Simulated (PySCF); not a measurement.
# Mass spectrum arithmetic for `[SiH3]NC[SiH2]N([SiH3])[SiH2]Cl`

Species: `[SiH3]NC[SiH2]N([SiH3])[SiH2]Cl`.

Calculated for natural abundance.

Task: Find the molar and monoisotopic masses of CH13ClN2Si4.

Result: For CH13ClN2Si4, with standard atomic weights, 4 × 28.085 + 2 × 14.007 + 1 × 12.011 + 1 × 35.450 + 13 × 1.008 = 200.919 g/mol. From the most abundant isotopes (28Si, 14N, 12C, 35Cl, 1H), 4 × 27.976927 + 2 × 14.003074 + 1 × 12.000000 + 1 × 34.968853 + 13 × 1.007825 = 199.9844 u.

Task: Give the isotope pattern of the molecular ion M+•, merging species of the same nominal mass.

Result: 
```json
{"nominal mass": "200", "m/z (centroid)": "199.9839", "relative intensity": "100.0"}
{"nominal mass": "201", "m/z (centroid)": "200.9836", "relative intensity": "22.3"}
{"nominal mass": "202", "m/z (centroid)": "201.9810", "relative intensity": "47.3"}
{"nominal mass": "203", "m/z (centroid)": "202.9806", "relative intensity": "9.5"}
{"nominal mass": "204", "m/z (centroid)": "203.9781", "relative intensity": "5.7"}
{"nominal mass": "205", "m/z (centroid)": "204.9776", "relative intensity": "0.8"}
{"nominal mass": "206", "m/z (centroid)": "205.9751", "relative intensity": "0.3"}
```

Cut off at 0.1 %. One electron mass, 0.00055 u, is taken off. Abundances used (%; other tables differ somewhat): 28Si 92.2297, 29Si 4.6832, 30Si 3.0872; 14N 99.632, 15N 0.368; 12C 98.93, 13C 1.07; 35Cl 75.78, 37Cl 24.22; 1H 99.9885, 2H 0.0115.

Task: Count the protons, neutrons and electrons of the monoisotopic species, and give its exact less its nominal mass.

Result: 106 protons, 94 neutrons and 106 electrons; 199.9844 − 200 = -0.0156 u.

Task: List the species in which a single atom is changed from its most abundant isotope.

Result: Intensity in % of the monoisotopic species:

```json
{"isotope": "15N", "mass shift (u)": "+0.99703", "m/z": "200.9809", "intensity (%)": "0.74"}
{"isotope": "29Si", "mass shift (u)": "+0.99957", "m/z": "200.9835", "intensity (%)": "20.31"}
{"isotope": "13C", "mass shift (u)": "+1.00335", "m/z": "200.9872", "intensity (%)": "1.08"}
{"isotope": "2H", "mass shift (u)": "+1.00628", "m/z": "200.9902", "intensity (%)": "0.15"}
{"isotope": "30Si", "mass shift (u)": "+1.99684", "m/z": "201.9807", "intensity (%)": "13.39"}
{"isotope": "37Cl", "mass shift (u)": "+1.99705", "m/z": "201.9809", "intensity (%)": "31.96"}
```

Species under 0.02 % are left out.

Task: What is the composition by mass?

Result: Si 55.91 %, N 13.94 %, C 5.98 %, Cl 17.64 %, H 6.52 %.

Time and hardware: the PBE0/pcSseg-1 NMR shielding run behind this (21 atoms in its input) needed 77 s (wall time) on one thread of Arm Neoverse V1, with a peak memory of 1.1 GiB. The host was shared with other jobs.
